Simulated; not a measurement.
Mn3+, configuration [Ar] 3d(up 2, down 2) (spins set by hand, not the high-spin state). All-electron calculation, scalar-relativistic Kohn-Sham, r2SCAN, spin-polarised, spherical densities, finite nucleus; meta-GGA in the generalised Kohn-Sham scheme; Fermi nuclear charge, rms radius 3.7057 fm. Program: a radial shooting solver on a logarithmic mesh with Libxc functionals.

Unscreened Slater integrals over Kohn-Sham orbitals (hartree). They are taken over the spin-up orbitals.

\begin{tabular}{lr}
integral & value \\ \hline
F0(3d,3d) & 0.88335 \\
F2(3d,3d) & 0.41480 \\
F4(3d,3d) & 0.25930 \\
F0(3d,3p) & 0.94188 \\
F2(3d,3p) & 0.45047 \\
G1(3d,3p) & 0.55867 \\
G3(3d,3p) & 0.33995 \\
F0(3d,3s) & 0.96355 \\
G2(3d,3s) & 0.42653 \\
F0(3p,3p) & 1.0154 \\
F2(3p,3p) & 0.51077 \\
F0(3p,3s) & 1.0401 \\
G1(3p,3s) & 0.69178 \\
F0(3s,3s) & 1.0670 \\
\end{tabular}

Derived for the open shells (J is the average intra-shell exchange parameter used in DFT+U). 3d: Racah B = F2/49 - 5 F4/441 = 0.005525 hartree, C = 35 F4/441 = 0.02058 hartree, C/B = 3.72, F4/F2 = 0.625, J = (F2 + F4)/14 = 0.04815 hartree.

Timing: the run behind this took 0.13 s of wall time on one thread (processor not recorded).
